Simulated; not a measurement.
Results of a calculation; reference values are marked as such.
Neutral californium, configuration [Rn] 5f7 7s2 7p3 (not the ground configuration).

Code: a radial shooting solver on a logarithmic mesh with Libxc functionals. Model: scalar-relativistic Kohn-Sham, BLYP, spin-unpolarised, spherical densities, point nucleus.

Energy parts (eV):
total: -896499.86
kinetic: 1089059.68
electron-nucleus: -2299212.85
Hartree: 328081.97
exchange-correlation: -14428.66

Orbitals (lengths in bohr, moments of r in powers of bohr):
orbital,occ.,eigenvalue (eV),<r^4>
1s,2,-135872.0,1.378e-07
2s,2,-26059.32,0.00001828
2p,6,-21094.26,0.00001794
3s,2,-6729.481,0.0006435
3p,6,-5373.158,0.0008122
3d,10,-4319.214,0.0006330
4s,2,-1795.028,0.01259
4p,6,-1353.726,0.01817
4d,10,-952.5322,0.02240
4f,14,-541.7141,0.02333
5s,2,-428.6780,0.2078
5p,6,-287.8537,0.3491
5d,10,-151.2849,0.6624
6s,2,-76.0371,4.385
6p,6,-40.5142,10.24
5f,7,-25.5921,3.286
7s,2,-9.5891,161.3
7p,3,-3.4047,672.7

The highest occupied level is 7p at -3.405 eV. The density falls to 0.001 e/bohr^3 at r = 5.74 bohr.

Timing: the run behind this took 0.19 s on one thread (processor not recorded).
